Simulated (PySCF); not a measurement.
PySCF input:

```python
from pyscf import gto, scf, dft

mol = gto.M(
    atom='''
    C    -2.29442262   -0.25118923   -0.06811661
    C    -0.88478297    0.32187421   -0.17788405
    C     0.18262404   -0.67248626    0.25615442
    C     1.59628308   -0.16680473    0.17106325
    O     1.91635823    0.93122581   -0.20432106
    H    -2.41174289   -1.13901065   -0.69443671
    H    -3.04163400    0.47833697   -0.38406558
    H    -2.52644178   -0.53997002    0.96000817
    H    -0.79692319    1.22553665    0.42908523
    H    -0.68363692    0.63387378   -1.20498355
    H     0.02375879   -1.00434280    1.29108168
    H     0.13676513   -1.59454366   -0.33894931
    H     2.37077985   -0.89805065    0.48952652
    ''',
    basis='def2-tzvpd',
    charge=0,
    spin=0,
    verbose=4,
)

mf = scf.RHF(mol).density_fit(auxbasis='def2-universal-jkfit')
mf.conv_tol = 1e-9
mf.max_cycle = 100
mf.max_memory = 1500
mf.kernel()
if not mf.converged:
    mf = mf.newton()
    mf.kernel(mf.make_rdm1())
mf.analyze()
```

Task: Predict the final energy.

Result: -231.07723 Eh (HF/def2-TZVPD).
